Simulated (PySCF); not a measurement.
A series of related molecules.

All values: CAM-B3LYP/def2-SVPD (PySCF) at PBE0-D3(BJ)/def2-SVP geometries, gas phase, one conformer each. Core orbitals are frozen in the response; Δα² is half the sum of the squared differences of the principal polarisabilities.

**Question.** Rank by mean static polarisability, lowest first.
A. `C=C[SiH2]OC(C)=O`
B. `COC[SiH2]OC(C)=O`
C. `CC(=O)O[SiH2]N(C)C`
D. `CC(=O)O[SiH2]C(Cl)(Cl)Cl`
E. `[H]/N=C\[SiH2]OC(C)=O`
F. `CC(=O)O[SiH2]C1CCCC1`

**Answer.** E (11.22 Å³), A (11.89 Å³), B (12.85 Å³), C (13.22 Å³), D (16.05 Å³), F (16.61 Å³).

**Question.** Rank by dipole moment, highest first.
A. `[CH3:1][C:2](=[O:3])[O:4][SiH2:5][CH:6]1[CH2:7][CH2:8][CH2:9][CH2:10]1` with C1–C2–O4–Si5 179°, C2–O4–Si5–C6 -178°, O4–Si5–C6–C7 60°, Si5–C6–C7–C8 165°, C6–C7–C8–C9 -27°, C7–C8–C9–C10 3°, C8–C9–C10–C6 23°
B. `[CH3:1][C:2](=[O:3])[O:4][SiH2:5][C:6]([Cl:7])([Cl:8])[Cl:9]` with C1–C2–O4–Si5 180°, C2–O4–Si5–C6 180°
C. `[CH3:1][C:2](=[O:3])[O:4][SiH2:5][CH:6]=[O:7]` with C1–C2–O4–Si5 180°, C2–O4–Si5–C6 180°, O4–Si5–C6–O7 179°
D. `[CH3:1][O:2][CH2:3][SiH2:4][O:5][C:6]([CH3:7])=[O:8]` with C1–O2–C3–Si4 178°, O2–C3–Si4–O5 -68°, C3–Si4–O5–C6 -179°, Si4–O5–C6–C7 -179°
E. `[CH2:1]=[N:2][SiH2:3][O:4][C:5]([CH3:6])=[O:7]` with C1–N2–Si3–O4 -124°, N2–Si3–O4–C5 -177°, Si3–O4–C5–C6 180°
F. `[CH3:1][O:2][C:3](=[O:4])[SiH2:5][O:6][C:7]([CH3:8])=[O:9]` with C1–O2–C3–O4 0°, O2–C3–Si5–O6 5°, C3–Si5–O6–C7 180°, Si5–O6–C7–C8 179°

**Answer.** F (3.60 D), C (3.43 D), D (2.98 D), A (2.70 D), E (2.12 D), B (1.88 D).

**Question.** Rank by vertical ionisation energy (ΔSCF), highest first.
A. `COC(=O)[SiH2]OC(C)=O`
B. `O(C)C[SiH2]OC(C)=O`
C. `C(#C)[SiH2]OC(=O)C`
D. `ClC(Cl)([SiH2]OC(C)=O)Cl`
E. `C=N[SiH2]OC(C)=O`
F. `C(C)(O[SiH2]N[SiH3])=O`

**Answer.** D (10.70 eV), C (10.54 eV), A (10.28 eV), B (10.10 eV), F (9.93 eV), E (9.64 eV).

All values together:

```
                  SMILES      formula  μ (D)  HOMO (eV)  LUMO (eV)  α (Å³)  Δα (Å³)  electrons  α per electron (Å³)  ΔSCF removal energy (eV)
        C=C[SiH2]OC(C)=O     C4H8O2Si   2.51      -9.42       0.55   11.89     4.40         62                0.192                         –
CC(=O)O[SiH2]C(Cl)(Cl)Cl  C3H5Cl3O2Si   1.88      -9.99       0.09   16.05     3.01        104                0.154                     10.70
        C=N[SiH2]OC(C)=O    C3H7NO2Si   2.12      -8.78      -0.01   11.23     4.69         62                0.181                      9.64
    CC(=O)O[SiH2]OC(C)=O     C4H8O4Si   3.54      -9.90       0.84   12.53     5.07         78                0.161                     10.66
    COC(=O)[SiH2]OC(C)=O     C4H8O4Si   3.60      -9.48       0.37   12.94     4.85         78                0.166                     10.28
    CC(=O)O[SiH2]N[SiH3]   C2H9NO2Si2   2.40      -9.22       0.77   13.33     3.92         72                0.185                      9.93
      CC(=O)O[SiH2]N(C)C   C4H11NO2Si   2.80      -8.11       1.04   13.22     3.36         72                0.184                      8.76
        C#C[SiH2]OC(C)=O     C4H6O2Si   2.18      -9.71       0.45   11.46     5.68         60                0.191                     10.54
   [H]/N=C\[SiH2]OC(C)=O    C3H7NO2Si   2.03      -8.91      -0.14   11.22     5.09         62                0.181                      9.88
    CC(=O)O[SiH2]C1CCCC1    C7H14O2Si   2.70      -9.58       1.06   16.61     5.42         86                0.193                         –
        COC[SiH2]OC(C)=O    C4H10O3Si   2.98      -9.21       1.12   12.85     3.76         72                0.178                     10.10
        CC(=O)O[SiH2]C=O     C3H6O3Si   3.43      -8.79      -0.72   10.52     4.24         62                0.170                      9.82
```

Conformers: `[CH2:1]=[CH:2][SiH2:3][O:4][C:5]([CH3:6])=[O:7]` with C1–C2–Si3–O4 -1°, C2–Si3–O4–C5 179°, Si3–O4–C5–C6 180°; `[CH3:1][C:2](=[O:3])[O:4][SiH2:5][C:6]([Cl:7])([Cl:8])[Cl:9]` with C1–C2–O4–Si5 180°, C2–O4–Si5–C6 180°; `[CH2:1]=[N:2][SiH2:3][O:4][C:5]([CH3:6])=[O:7]` with C1–N2–Si3–O4 -124°, N2–Si3–O4–C5 -177°, Si3–O4–C5–C6 180°; `[CH3:1][C:2](=[O:3])[O:4][SiH2:5][O:6][C:7]([CH3:8])=[O:9]` with C1–C2–O4–Si5 179°, C2–O4–Si5–O6 -179°, O4–Si5–O6–C7 179°, Si5–O6–C7–C8 -179°; `[CH3:1][O:2][C:3](=[O:4])[SiH2:5][O:6][C:7]([CH3:8])=[O:9]` with C1–O2–C3–O4 0°, O2–C3–Si5–O6 5°, C3–Si5–O6–C7 180°, Si5–O6–C7–C8 179°; `[CH3:1][C:2](=[O:3])[O:4][SiH2:5][NH:6][SiH3:7]` with C1–C2–O4–Si5 179°, C2–O4–Si5–N6 -179°, O4–Si5–N6–Si7 83°; `[CH3:1][C:2](=[O:3])[O:4][SiH2:5][N:6]([CH3:7])[CH3:8]` with C1–C2–O4–Si5 180°, C2–O4–Si5–N6 -179°, O4–Si5–N6–C7 -82°; `[CH:1]#[C:2][SiH2:3][O:4][C:5]([CH3:6])=[O:7]` with C2–Si3–O4–C5 179°, Si3–O4–C5–C6 180°; `[H]/[N:7]=[CH:6]\[SiH2:5][O:4][C:2]([CH3:1])=[O:3]` with C1–C2–O4–Si5 180°, C2–O4–Si5–C6 180°, O4–Si5–C6–N7 180°; `[CH3:1][C:2](=[O:3])[O:4][SiH2:5][CH:6]1[CH2:7][CH2:8][CH2:9][CH2:10]1` with C1–C2–O4–Si5 179°, C2–O4–Si5–C6 -178°, O4–Si5–C6–C7 60°, Si5–C6–C7–C8 165°, C6–C7–C8–C9 -27°, C7–C8–C9–C10 3°, C8–C9–C10–C6 23°; `[CH3:1][O:2][CH2:3][SiH2:4][O:5][C:6]([CH3:7])=[O:8]` with C1–O2–C3–Si4 178°, O2–C3–Si4–O5 -68°, C3–Si4–O5–C6 -179°, Si4–O5–C6–C7 -179°; `[CH3:1][C:2](=[O:3])[O:4][SiH2:5][CH:6]=[O:7]` with C1–C2–O4–Si5 180°, C2–O4–Si5–C6 180°, O4–Si5–C6–O7 179°.

A dash marks a removal energy that wasn't run or isn't settled.

**Question.** By how much does the ΔSCF value exceed −ε(HOMO) over the species that have both?

**Answer.** By 0.65 to 1.03 eV, 0.82 eV on average, over 10 species.

Run times: 12 timed runs behind this (TDDFT CAM-B3LYP/def2-SVPD; inputs of 13 to 24 atoms) took 2.1 to 18 min of wall time each (median 5.1 min), on one thread of various Arm Neoverse and Intel Xeon processors. The hosts were shared with other jobs.
